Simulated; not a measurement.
Reaction (redistribution): `C[Si](C)(N)N` + `[F][Al]([F])[SiH3]` → `C[SiH](N)N` + `C[SiH2][Al]([F])[F]`

Isolated molecules relaxed with PBE0-D4/def2-TZVP; ΔE leaves out vibrations. CCSD(T)/CBS adds triple-zeta CCSD(T) − MP2 to the extrapolated MP2 energy (def2 sets, frozen cores). DFT in def2-TZVPP. B3LYP here is the variant with VWN-RPA as its local correlation; programs differ in this. Each species was taken in one conformer, which may not be the lowest.

(1) Is it downhill or uphill in electronic energy at CCSD(T)/CBS, and by how much? (Best estimate.)

(2) What do these levels give: B3LYP-D4, ωB97M-V, B2PLYP, PBE, PBE0, HF/def2-TZVPP, MP2/def2-TZVPP, SCS-MP2/def2-TZVPP, CCSD(T)/def2-TZVPP, HF/def2-QZVPP, MP2/def2-QZVPP, CCSD/CBS(def2)? (Best estimate.)

Largest T1 diagnostic among the species: 0.014.

Results:

(1) The program gave: Uphill: ΔE = +8.9 kJ/mol.

(2) Computed: B3LYP-D4 8.0, ωB97M-V 8.8, B2PLYP 6.2, PBE 4.4, PBE0 5.3, HF/def2-TZVPP 5.3, MP2/def2-TZVPP 8.7, SCS-MP2/def2-TZVPP 7.4, CCSD(T)/def2-TZVPP 9.6, HF/def2-QZVPP 5.1, MP2/def2-QZVPP 8.2, CCSD/CBS(def2) 8.4 kJ/mol.

The D4 term adds +3.7 kJ/mol with B3LYP and +2.2 kJ/mol with PBE0; it sums over pairs of atoms, weighted by their polarisabilities, and B3LYP, whose exchange is more repulsive, gets the larger term. In def2-TZVPP, CCSD(T) changes the Hartree–Fock value by +4.3 kJ/mol (the triples alone add +0.4 kJ/mol) and MP2 changes it by +3.4 kJ/mol.

Wall-clock times of runs on species here (7 to 15 atoms): PBE0-D4/def2-TZVPP single point (4 runs), 2.1 to 2.8 s each; B97M-V/def2-TZVPP single point (3 runs), 4.4 to 8 s each; PBE0-D4/def2-TZVP relaxation (4 runs), 18 to 29 s each; CCSD(T)/def2-TZVPP single point (4 runs), 50 s to 3 min each. They ran on 2 to 4 threads of various Arm Neoverse and Intel Xeon processors (where recorded). Some hosts were shared, so the times are rough. The program was a development build.
